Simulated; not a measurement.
Geometry optimisation, RHF/6-31G* in the program.

The input (input.yaml):

```yaml
crystal:
  periodic: [false, false, false]
  atoms:
    - { symbol: B, position_ang: [-0.090267, -0.319563, -0.185587] }
    - { symbol: F, position_ang: [-0.020156, -0.759457, 1.0612] }
    - { symbol: O, position_ang: [0.972477, -0.445387, -0.989919] }
    - { symbol: H, position_ang: [1.720914, -0.857219, -0.575795] }
    - { symbol: H, position_ang: [-1.090105, 0.163939, -0.584751] }
    - { symbol: P, position_ang: [-0.016132, 2.524805, 1.109691] }
    - { symbol: H, position_ang: [0.787112, 3.242206, 2.00866] }
    - { symbol: H, position_ang: [0.981111, 2.382226, 0.133982] }
    - { symbol: H, position_ang: [0.185946, 1.263749, 1.70732] }
basis:
  gaussian: { orbitals: "6-31G*" }
hamiltonian:
  xc: hf
relax:
  f_tol: 0.03
  max_steps: 50
```

Command:

```bash
$ dft run input.yaml --threads 1 --pin off --max-ram 2048MiB --backend cpu --events-out ev --progress --plain --runs-dir out
```

Q: Where does it end, and by what steps?

A: The run ended unconverged. The force dipped under the threshold on the way, but the program's further checks kept it going. After 49 steps the energy has fallen by 0.280 eV; F2 moved furthest, 2.05 Å.

```csv
step,energy less start (eV),largest force component (eV/Å),accepted
0,0.0000,0.666,yes
2,-0.2345,0.492,yes
4,-0.2575,0.288,yes
6,-0.2603,0.424,yes
8,-0.2657,0.045,yes
10,-0.2565,0.382,no
12,-0.2686,0.060,yes
14,-0.2693,0.068,yes
16,-0.2699,0.073,yes
18,-0.2703,0.099,yes
20,-0.2701,0.229,no
22,-0.2709,0.014,yes
24,-0.2716,0.071,yes
26,-0.2723,0.106,yes
28,-0.2733,0.024,yes
30,-0.2744,0.059,yes
32,-0.2739,0.258,no
34,-0.2747,0.188,no
36,-0.2764,0.072,yes
38,-0.2769,0.063,yes
40,-0.2774,0.105,yes
42,-0.2779,0.108,yes
44,-0.2787,0.066,yes
46,-0.2791,0.104,yes
48,-0.2797,0.053,yes
49,-0.2796,0.201,no
```

```xyz
9
Properties=species:S:1:pos:R:3
B -0.167 -1.105 -0.399
F -0.018 -2.401 -0.169
O 0.905 -0.349 -0.671
H 1.722 -0.831 -0.678
H -1.246 -0.622 -0.361
P 0.364 3.571 1.240
H 1.347 3.668 2.236
H 1.001 2.551 0.517
H -0.476 2.714 1.969
```

The run took 62 s on 1 thread of Arm Neoverse V2 (shared host), peak memory 0.15 GiB.
